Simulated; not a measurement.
Reaction (ligand exchange at the Si–C bond): `BB(C)C[SiH3]` + `C[O][Zn][OH]` → `C[O][Zn][O][SiH3]` + `BB(C)C`

Program: an electronic-structure code. Geometries: PBE0-D4/def2-TZVP. ΔE: electronic, gas phase. CBS: MP2 limit from def2 TZ/QZ plus the TZ coupled-cluster correction, frozen cores. Functionals use def2-TZVPP. Scalar relativity is left out up to krypton. Each species was taken in one conformer, which may not be the lowest.

| species | ωB97X-V energy (Eh) |
| --- | --- |
| `BB(C)C[SiH3]` | -421.36587 |
| `C[O][Zn][OH]` | -1970.22455 |
| `C[O][Zn][O][SiH3]` | -2260.92384 |
| `BB(C)C` | -130.70340 |

Question: Work out ΔE.

Answer: ΔE = (-2260.92384) + (-130.70340) − (-421.36587) − (-1970.22455) = -0.03682 Eh = -23.1 kcal/mol. CCSD(T)/CBS gives -22.9 kcal/mol.

Largest T1 diagnostic among the species: 0.017.

In def2-TZVPP, CCSD(T) changes the Hartree–Fock value by +7.9 kcal/mol (the triples alone add +1.1 kcal/mol) and MP2 changes it by +8.1 kcal/mol. The D4 term adds +1.6 kcal/mol with B3LYP and +0.9 kcal/mol with PBE0; it sums over pairs of atoms, weighted by their polarisabilities, and B3LYP, whose exchange is more repulsive, gets the larger term. From PBE to PBE0 (25 % exact exchange), in def2-TZVPP and without D4, ΔE moves by −1.9 kcal/mol.

B3LYP here is the variant with VWN-RPA as its local correlation; programs differ in this.

Wall times of runs on species here (8 to 15 atoms): PBE0-D4/def2-TZVPP single point (4 runs), 1.9 to 2.7 s each on 2 to 4 threads, plus one NVIDIA H100 GPU for one of the runs; CCSD(T)/def2-TZVPP single point (2 runs), 3.8 to 5.7 min each on 2 to 4 threads. They ran on various AMD EPYC and Arm Neoverse processors. The hosts and some GPUs were shared, so the times are rough. The program was a development build.
